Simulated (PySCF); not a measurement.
## Structure from NMR data

The spectra below were simulated for a compound C7H5N.

¹H NMR (400 MHz, computed): δ 7.06 (m, 2H), 6.96 (m, 2H), 4.22 (m, 1H).

¹³C{¹H} NMR (computed): δ 156.7 (CH, 2C), 152.6 (CH, 2C), 120.9 (C), 58.6 (CH), 46.2 (C).

Theoretical values (PySCF): GFN2-xTB structure, NMR shieldings at PBE0/pcSseg-1/GIAO. Equivalent nuclei averaged, gas phase, a single conformation, no relativistic terms.

Scale: ¹H and ¹³C against TMS (reference shieldings calculated alike).

Choose the structure that fits.
A. C#CC(=C)/C=C\C#N
B. C#Cc1cccnc1
C. C#Cc1ccccn1
D. N#C[C@]12C=C[C@H]1C=C2
E. N#Cc1ccccc1
F. C#C/C=C(/C#N)C=C

Answers

D. 

- The formula gives 6 degrees of unsaturation (2 rings in the answer).
- 5 carbon signals for 7 carbons: some carbons are equivalent by symmetry or fast rotation.
- Carbon types of the structure: 2 × C, 5 × CH, which accounts for all hydrogens.
- δC 156.7, 152.6: alkene CH; an sp2 carbon of a C=C bond.
- δC 120.9: nitrile carbon; typical of a nitrile.
- δC 46.2: allylic quaternary sp3 carbon; a saturated carbon with 4 carbon neighbours and no heteroatom attached.
- δH 7.06, 6.96: hydrogen on an alkene CH; attached to an sp2 carbon and in the plane of the double bond.
- δH 4.22: hydrogen on an allylic sp3 CH.

The others: C#C/C=C(/C#N)C=C would give 7 carbon signals, not 5; C#Cc1cccnc1 would give 7 carbon signals, not 5; C#CC(=C)/C=C\C#N would give 7 carbon signals, not 5; N#Cc1ccccc1 has carbons computed at 140.0, 137.7, 134.5, 124.5, 117.8; C#Cc1ccccn1 would give 7 carbon signals, not 5.

Shifts are as computed. Against solution values, carbons near 30 ppm lie about +3 ppm off and those near 130 ppm about +5 ppm. Of 1211 compounds with measured shifts, 218 miss one by over three times the rms of a fit or turn the order of signals round; such compounds aren't used in these exercises. No couplings were computed; multiplicities are counted from neighbouring protons, with m where these are inequivalent, close in shift, in a saturated or five-membered ring or joined by F or P, and br s for small geminal =CH2 splittings.

Cost: 6 timed runs behind this (PBE0/pcSseg-1 NMR shielding; inputs of 13 atoms) needed 14 to 32 s of wall time each (median 19 s), on one thread of Arm Neoverse N1 or Arm Neoverse V2 (where recorded). Some hosts were shared with other jobs, which can slow a run.
